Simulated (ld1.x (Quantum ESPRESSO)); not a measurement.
**PBE TM dataset for gallium, scalar-relativistic all-electron reference.**

| Quantity | Value |
| --- | --- |
| Element | gallium (Ga) |
| Generator | ld1.x (Quantum ESPRESSO) 7.5 |
| Type | norm-conserving Troullier–Martins (Kleinman–Bylander form) |
| Functional | PBE |
| Relativity | scalar-relativistic |
| Frozen core | [Ne] |
| Valence charge | 21 |
| Reference configuration | 3s2 3p6 3d10 4s2 4p1 |
| Partial waves | 3p (bound): rc 0.75 bohr; 3d (bound): rc 1.25 bohr; 3s (bound): rc 0.75 bohr |
| Local potential | the s channel |
| Core correction | a·sin(br)/r model core inside 0.72 bohr |

Occupied shells without a wave of their own: 4p, 4s. They enter only through the test configuration that unscreens the potential, and ld1.x also counts them in the model core charge.

All-electron outer shells of the reference configuration (PBE, scalar-relativistic, ld1.x):

```json
{"shell": "2s", "level (eV)": "-1262.33", "outermost node (bohr)": "0.07", "outermost maximum (bohr)": "0.18"}
{"shell": "2p", "level (eV)": "-1098.84", "outermost node (bohr)": "–", "outermost maximum (bohr)": "0.15"}
{"shell": "3s", "level (eV)": "-148.13", "outermost node (bohr)": "0.27", "outermost maximum (bohr)": "0.56"}
{"shell": "3p", "level (eV)": "-98.86", "outermost node (bohr)": "0.24", "outermost maximum (bohr)": "0.56"}
{"shell": "3d", "level (eV)": "-19.15", "outermost node (bohr)": "–", "outermost maximum (bohr)": "0.53"}
{"shell": "4s", "level (eV)": "-8.95", "outermost node (bohr)": "0.81", "outermost maximum (bohr)": "1.90"}
{"shell": "4p", "level (eV)": "-2.58", "outermost node (bohr)": "0.87", "outermost maximum (bohr)": "2.53"}
```

Calculated quality:

```
Cutoffs needed           : 300 Ry and over 300 Ry (the cutoffs (Ry, on a coarse ladder) from which the occupation-weighted sum of valence levels, in a spherical-Bessel basis at the reference potential, stays within 10 and 1 mRy of its value at 400 Ry)
Ghost test               : no extra level below or beside the all-electron valence levels (p, d, s, f tested) (spherical-Bessel basis up to 400 Ry, 20 bohr box)
Largest excitation error : -2758 meV (all-electron minus pseudo) for 3s2 3p6 3d9 4s0 4p0, out of 7 test configurations
```

ld1.x takes every shell without a wave as core, so the model core holds the 4p, 4s electrons as well and exchange and correlation see them twice. This cancels in the reference configuration, but the file is broken for other ones, and its errors say nothing about a proper core correction.

Generation and tests took about 1.6 s on one core of a shared server CPU.
